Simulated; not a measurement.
Spin states of hydrogen iodide, started from a rough parent molecule geometry. Each multiplicity (1, 3) was relaxed separately, from its own r2SCANh/def2-TZVP with def2 ECPs geometry; that of the singlet:

```xyz
2

I      0.8033     0.0057    -0.0250
H     -0.8033    -0.0057     0.0250
```

Charge 0. Energies are electronic, without zero-point terms. Runs at multiplicity 5 are not shown (unconverged, doubtful or too high), so this orders the listed states alone. The multiplicity alone is fixed; the spatial state is the one that the search reached.

Results with frozen-core CCSD(T)/def2-TZVP with def2 ECPs (restricted for the singlet, unrestricted otherwise):

| state | ΔE (kcal/mol) | <S²> of the reference | point group | bonding | Hessian |
|---|---|---|---|---|---|
| singlet | 0.0 | 0.00 | C∞v | same bonds | minimum |
| triplet | 75.9 | 2.01 | C∞v | separated I + H (closest contact I···H 4.7 Å), [H].[I] | shallow minimum of a very loose contact (lowest mode 26 cm⁻¹) |

- singlet: Bond lengths (Å): I1–H2 1.607.
- triplet: Shortest distance (Å): I1···H2 4.74.

Frozen orbitals beyond the core potentials: 4. Spin–orbit coupling is left out, which matters for heavy atoms.
triplet: Which piece holds the spin is not read from the run.
triplet: Distances between the pieces and their soft modes are only loosely converged.
